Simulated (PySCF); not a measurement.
Cl3Sn, doublet, at a GFN2-xTB geometry (such geometries of metal compounds can be far from the true shape) (the spin is typed, not shown lowest) (core potentials on Sn); B3LYP/def2-SVP, IEF-PCM(dichloromethane) in PySCF.

The PySCF input:
```python
from pyscf import gto, scf, dft, solvent

mol = gto.Mole()
mol.atom = '''
    Sn    0.08088372    0.39081061    0.24223438
    Cl    2.10459344   -0.58339373   -0.64363244
    Cl   -0.96678190   -1.32529649    1.57887506
    Cl   -1.37570482    0.75924725   -1.64769668
'''
mol.basis = 'def2-svp'
mol.ecp = {'Sn': 'def2-svp'}
mol.spin = 1
mol.verbose = 4
mol.build()

mf = dft.UKS(mol)
mf.xc = 'b3lyp'
mf = mf.PCM()
mf.with_solvent.method = 'IEF-PCM'
mf.with_solvent.eps = 8.93
mf.with_solvent.lebedev_order = 41
mf.kernel()
mf.analyze()
```

It wrote (shortened):

```
PySCF version 2.14.0

[INPUT] verbose = 4
[INPUT] num. atoms = 4
[INPUT] num. electrons = 73
[INPUT] charge = 0
[INPUT] spin (= nelec alpha-beta = 2S) = 1
[INPUT] symmetry False subgroup None
[INPUT] Mole.unit = angstrom
[INPUT] Symbol           X                Y                Z      unit          X                Y                Z       unit  Magmom
[INPUT]  1 Sn     0.080883720000   0.390810610000   0.242234380000 AA    0.152848078736   0.738525019474   0.457756636154 Bohr   0.0
[INPUT]  2 Cl     2.104593440000  -0.583393730000  -0.643632440000 AA    3.977105205156  -1.102454372488  -1.216289036486 Bohr   0.0
[INPUT]  3 Cl    -0.966781900000  -1.325296490000   1.578875060000 AA   -1.826953013187  -2.504447399947   2.983641448306 Bohr   0.0
[INPUT]  4 Cl    -1.375704820000   0.759247250000  -1.647696680000 AA   -2.599705338044   1.434769363329  -3.113695461555 Bohr   0.0

nuclear repulsion = 364.681593890515
number of shells = 34
number of NR pGTOs = 169
number of NR cGTOs = 80
basis = def2-svp
ecp = {'Sn': 'def2-svp'}

******** <class 'pyscf.solvent._attach_solvent.PCMUKS'> ********
method = PCMUKS
initial guess = minao
damping factor = 0
level_shift factor = 0
DIIS = <class 'pyscf.scf.diis.CDIIS'>
diis_start_cycle = 1
diis_space = 8
diis_damp = 0
SCF conv_tol = 1e-09
SCF conv_tol_grad = None
SCF max_cycles = 50
direct_scf = True
direct_scf_tol = 1e-13
number electrons alpha = 37  beta = 36
XC library pyscf.dft.libxc version 7.1.2
    S. Lehtola, C. Steigemann, M. J. T. Oliveira, and M. A. L. Marques,  SoftwareX 7, 1–5 (2018)
XC functionals = b3lyp
    P. J. Stephens, F. J. Devlin, C. F. Chabalowski, and M. J. Frisch,  J. Phys. Chem. 98, 11623 (1994)
radial grids:
    Treutler-Ahlrichs [JCP 102, 346 (1995); DOI:10.1063/1.469408] (M4) radial grids

becke partition: Becke, JCP 88, 2547 (1988); DOI:10.1063/1.454033
pruning grids: <function nwchem_prune>
grids dens level: 3
symmetrized grids: False
atomic radii adjust function: <function treutler_atomic_radii_adjust>
small_rho_cutoff = 0
******** <class 'pyscf.solvent.pcm.PCM'> (In testing) ********

WARN: PCM is an experimental feature. It is still in testing.
Features and APIs may be changed in the future.

lebedev_order = 41 (590 grids per sphere)
eps = 8.93
frozen = False
Set gradient conv threshold to 3.16228e-05
tot grids = 78600
PCM E_diel = -0.191932262155528
Solvent Energy = -0.191932262155528
init E= -1572.27954321266

PCM E_diel = -0.0695547421708396
Solvent Energy = -0.0695547421708396
cycle= 1 E= -1592.95308022878  delta_E= -20.7  |g|= 1.85  |ddm|= 5.22
PCM E_diel = -0.10562279934707
Solvent Energy = -0.10562279934707
cycle= 2 E= -1592.40628685409  delta_E= 0.547  |g|= 2.35  |ddm|= 5.09
PCM E_diel = -0.0169471884811705
Solvent Energy = -0.0169471884811705
cycle= 3 E= -1594.66388083982  delta_E= -2.26  |g|= 0.164  |ddm|= 2.53
PCM E_diel = -0.00334060700169954
Solvent Energy = -0.00334060700169954
cycle= 4 E= -1594.68359697546  delta_E= -0.0197  |g|= 0.108  |ddm|= 0.621
PCM E_diel = -0.00661572140729917
Solvent Energy = -0.00661572140729917
cycle= 5 E= -1594.69209623596  delta_E= -0.0085  |g|= 0.0165  |ddm|= 0.174
PCM E_diel = -0.00652203763451509
Solvent Energy = -0.00652203763451509
cycle= 6 E= -1594.69223527869  delta_E= -0.000139  |g|= 0.00321  |ddm|= 0.0287
PCM E_diel = -0.00656140230898549
Solvent Energy = -0.00656140230898549
cycle= 7 E= -1594.69224697549  delta_E= -1.17e-05  |g|= 0.00101  |ddm|= 0.008
PCM E_diel = -0.00656043101713899
Solvent Energy = -0.00656043101713899
cycle= 8 E= -1594.69224799175  delta_E= -1.02e-06  |g|= 0.000262  |ddm|= 0.00202
PCM E_diel = -0.00655533819063595
Solvent Energy = -0.00655533819063595
cycle= 9 E= -1594.69224813468  delta_E= -1.43e-07  |g|= 0.000108  |ddm|= 0.00126
PCM E_diel = -0.00655562648910447
Solvent Energy = -0.00655562648910447
cycle= 10 E= -1594.69224814329  delta_E= -8.61e-09  |g|= 4.95e-05  |ddm|= 0.000237
PCM E_diel = -0.00655588095649699
Solvent Energy = -0.00655588095649699
cycle= 11 E= -1594.69224814561  delta_E= -2.32e-09  |g|= 9.43e-06  |ddm|= 0.000133
PCM E_diel = -0.00655605599193156
Solvent Energy = -0.00655605599193156
cycle= 12 E= -1594.6922481457  delta_E= -9.03e-11  |g|= 1.66e-06  |ddm|= 2.58e-05
PCM E_diel = -0.00655600473596279
Solvent Energy = -0.00655600473596279
Extra cycle  E= -1594.6922481457  delta_E= -2.73e-12  |g|= 9.69e-07  |ddm|= 6.02e-06
converged SCF energy = -1594.6922481457  <S^2> = 0.75382834  2S+1 = 2.0038247
**** SCF Summaries ****
Total Energy =                       -1594.692248145702251
Nuclear Repulsion Energy =             364.681593890515387
One-electron Energy =                -3009.862062784880436
Two-electron Energy =                 1050.494776753398810
Two-electron Coulomb Energy =         1153.478656773053899
DFT Exchange-Correlation Energy =     -102.983880019655174
**** MO energy ****
                             alpha | beta                alpha | beta
MO #1   energy= -101.505937640089  | -101.50447226455   occ= 1 | 1
MO #2   energy= -101.505877204348  | -101.504411958497  occ= 1 | 1
MO #3   energy= -101.505875155125  | -101.504409868943  occ= 1 | 1
MO #4   energy= -9.45913938449854  | -9.45775947548023  occ= 1 | 1
MO #5   energy= -9.45909550647998  | -9.4577172096566   occ= 1 | 1
MO #6   energy= -9.45909346821759  | -9.4577151277933   occ= 1 | 1
MO #7   energy= -7.22751921951094  | -7.22338413694052  occ= 1 | 1
MO #8   energy= -7.22751023557359  | -7.22337228982137  occ= 1 | 1
MO #9   energy= -7.22750548370779  | -7.22336645775182  occ= 1 | 1
MO #10  energy= -7.21934797358182  | -7.21807429935098  occ= 1 | 1
MO #11  energy= -7.21933692457716  | -7.21806636506462  occ= 1 | 1
MO #12  energy= -7.21933052887507  | -7.21806071053442  occ= 1 | 1
MO #13  energy= -7.21876990912439  | -7.21794463943839  occ= 1 | 1
MO #14  energy= -7.21876484127267  | -7.21793964140373  occ= 1 | 1
MO #15  energy= -7.21875792332847  | -7.21793282749881  occ= 1 | 1
MO #16  energy= -5.17157172783754  | -5.16913333751081  occ= 1 | 1
MO #17  energy= -3.51327374701095  | -3.50993851997646  occ= 1 | 1
MO #18  energy= -3.51118668793452  | -3.50993645108057  occ= 1 | 1
MO #19  energy= -3.51118462212788  | -3.50963819124919  occ= 1 | 1
MO #20  energy= -1.09641324079634  | -1.09355946659248  occ= 1 | 1
MO #21  energy= -1.09641221743453  | -1.09355851722431  occ= 1 | 1
MO #22  energy= -1.09399051399132  | -1.08972903934557  occ= 1 | 1
MO #23  energy= -1.0921568629118   | -1.0892895383248   occ= 1 | 1
MO #24  energy= -1.09215562842239  | -1.08928825060208  occ= 1 | 1
MO #25  energy= -0.823392979965176 | -0.813932643978902 occ= 1 | 1
MO #26  energy= -0.806009868586721 | -0.796256568418869 occ= 1 | 1
MO #27  energy= -0.806006318104381 | -0.796252909192761 occ= 1 | 1
MO #28  energy= -0.51523981479378  | -0.499561111986957 occ= 1 | 1
MO #29  energy= -0.391292680310115 | -0.375694301507651 occ= 1 | 1
MO #30  energy= -0.391291929527714 | -0.375693665285211 occ= 1 | 1
MO #31  energy= -0.352010651594201 | -0.344263152203855 occ= 1 | 1
MO #32  energy= -0.334579104989782 | -0.327956590316611 occ= 1 | 1
MO #33  energy= -0.334576066396394 | -0.32795324235475  occ= 1 | 1
MO #34  energy= -0.325035890479182 | -0.321619352788649 occ= 1 | 1
MO #35  energy= -0.325035337863863 | -0.321617541557182 occ= 1 | 1
MO #36  energy= -0.320350078881075 | -0.317296007450314 occ= 1 | 1
MO #37  energy= -0.273307288104407 | -0.199929221582572 occ= 1 | 0
MO #38  energy= -0.0551560281529424 | -0.0453776275334137 occ= 0 | 0
MO #39  energy= -0.0282459225674814 | -0.0136442039764255 occ= 0 | 0
MO #40  energy= -0.0282377029394218 | -0.0136357092562757 occ= 0 | 0
MO #41  energy= 0.137537431773609  | 0.141543350491752  occ= 0 | 0
MO #42  energy= 0.196473144007719  | 0.199401861182864  occ= 0 | 0
MO #43  energy= 0.196480837454453  | 0.199409303499254  occ= 0 | 0
MO #44  energy= 0.208957416921005  | 0.217085563657572  occ= 0 | 0
MO #45  energy= 0.291579351204162  | 0.300248185841441  occ= 0 | 0

spin_pop of  0 Sn 4s        0.00038
spin_pop of  0 Sn 5s        0.29984
spin_pop of  0 Sn 6s       -0.00008
spin_pop of  0 Sn 7s        0.00336
spin_pop of  0 Sn 4px       0.00027
spin_pop of  0 Sn 4py      -0.00011
spin_pop of  0 Sn 4pz       0.00100
spin_pop of  0 Sn 5px       0.00320
spin_pop of  0 Sn 5py       0.00012
spin_pop of  0 Sn 5pz       0.00007
spin_pop of  0 Sn 6px       0.00433
spin_pop of  0 Sn 6py      -0.00399
spin_pop of  0 Sn 6pz       0.07869
spin_pop of  0 Sn 7px       0.02236
spin_pop of  0 Sn 7py      -0.00075
spin_pop of  0 Sn 7pz       0.00736
spin_pop of  0 Sn 4dxy      0.00260
spin_pop of  0 Sn 4dyz     -0.00148
spin_pop of  0 Sn 4dz^2    -0.00090
spin_pop of  0 Sn 4dxz      0.00111
spin_pop of  0 Sn 4dx2-y2    0.00005
spin_pop of  0 Sn 5dxy      0.00135
spin_pop of  0 Sn 5dyz      0.00118
spin_pop of  0 Sn 5dz^2     0.00106
spin_pop of  0 Sn 5dxz      0.00120
spin_pop of  0 Sn 5dx2-y2   -0.00010
spin_pop of  1 Cl 1s        0.00000
spin_pop of  1 Cl 2s       -0.00000
spin_pop of  1 Cl 3s        0.00317
spin_pop of  1 Cl 4s        0.00214
spin_pop of  1 Cl 2px       0.00000
spin_pop of  1 Cl 2py       0.00000
spin_pop of  1 Cl 2pz       0.00000
spin_pop of  1 Cl 3px       0.06343
spin_pop of  1 Cl 3py       0.07731
spin_pop of  1 Cl 3pz       0.04497
spin_pop of  1 Cl 4px       0.00185
spin_pop of  1 Cl 4py      -0.00019
spin_pop of  1 Cl 4pz      -0.00011
spin_pop of  1 Cl 3dxy     -0.00016
spin_pop of  1 Cl 3dyz     -0.00001
spin_pop of  1 Cl 3dz^2     0.00006
spin_pop of  1 Cl 3dxz     -0.00008
spin_pop of  1 Cl 3dx2-y2    0.00032
spin_pop of  2 Cl 1s        0.00000
spin_pop of  2 Cl 2s       -0.00000
spin_pop of  2 Cl 3s        0.00294
spin_pop of  2 Cl 4s        0.00242
spin_pop of  2 Cl 2px       0.00000
spin_pop of  2 Cl 2py       0.00001
spin_pop of  2 Cl 2pz       0.00000
spin_pop of  2 Cl 3px       0.03098
spin_pop of  2 Cl 3py       0.14783
spin_pop of  2 Cl 3pz       0.00752
spin_pop of  2 Cl 4px       0.00017
spin_pop of  2 Cl 4py      -0.00010
spin_pop of  2 Cl 4pz       0.00144
spin_pop of  2 Cl 3dxy     -0.00009
spin_pop of  2 Cl 3dyz      0.00005
spin_pop of  2 Cl 3dz^2     0.00008
spin_pop of  2 Cl 3dxz      0.00007
spin_pop of  2 Cl 3dx2-y2   -0.00001
spin_pop of  3 Cl 1s        0.00000
spin_pop of  3 Cl 2s       -0.00000
spin_pop of  3 Cl 3s        0.00313
spin_pop of  3 Cl 4s        0.00209
spin_pop of  3 Cl 2px       0.00000
spin_pop of  3 Cl 2py       0.00000
spin_pop of  3 Cl 2pz       0.00001
spin_pop of  3 Cl 3px       0.05404
spin_pop of  3 Cl 3py       0.00603
spin_pop of  3 Cl 3pz       0.12490
spin_pop of  3 Cl 4px       0.00045
spin_pop of  3 Cl 4py       0.00073
spin_pop of  3 Cl 4pz       0.00039
spin_pop of  3 Cl 3dxy      0.00013
spin_pop of  3 Cl 3dyz      0.00022
spin_pop of  3 Cl 3dz^2    -0.00006
spin_pop of  3 Cl 3dxz     -0.00016
spin_pop of  3 Cl 3dx2-y2   -0.00003
In total            37.00000 | 36.00000
Dipole moment(X, Y, Z, Debye):  0.53507,  2.58546,  1.60194
```
